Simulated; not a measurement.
Singlet and triplet states: Al-XY, Y = amino. All species are isolated molecules in the gas phase. Strings in code marks are SMILES.

Quantity: adiabatic spin-state energy, in kJ/mol.

Level 1: frozen-core SC-NEVPT2@CASSCF(2e,2o)/aug-cc-pVTZ // PBE0-D3(BJ)/def2-TZVPD
Level 2: LC-ωPBE/aug-cc-pVTZ // PBE0-D3(BJ)/def2-TZVPD
Level 3: PBE/aug-cc-pVTZ // PBE0-D3(BJ)/def2-TZVPD
Level 4: r2SCAN/aug-cc-pVTZ // PBE0-D3(BJ)/def2-TZVPD

| species | level 1 | level 2 | level 3 | level 4 |
|---|---|---|---|---|
| `[C-]#[N+][Al-][NH2]`: multiplicity 3 minus multiplicity 1 | 152.5 | ? | 143.3 | 127.8 |
| `[BH2][Al-][NH2]`: multiplicity 3 minus multiplicity 1 | 24.37 | -21.26 | 10.55 | -7.78 |
| `C=[CH][Al-][NH2]`: multiplicity 3 minus multiplicity 1 | ? | ? | 92.5 | 79.0 |
| `[NH2][Al-][AlH2]`: multiplicity 3 minus multiplicity 1 | 34.93 | ? | 24.09 | 5.47 |

**Question.** What belongs in the gaps?

**Answer.** 
- `[C-]#[N+][Al-][NH2]`: multiplicity 3 minus multiplicity 1, level 2: 137.1
- `C=[CH][Al-][NH2]`: multiplicity 3 minus multiplicity 1, level 1: 119.7
- `C=[CH][Al-][NH2]`: multiplicity 3 minus multiplicity 1, level 2: 92.5
- `[NH2][Al-][AlH2]`: multiplicity 3 minus multiplicity 1, level 2: -6.33
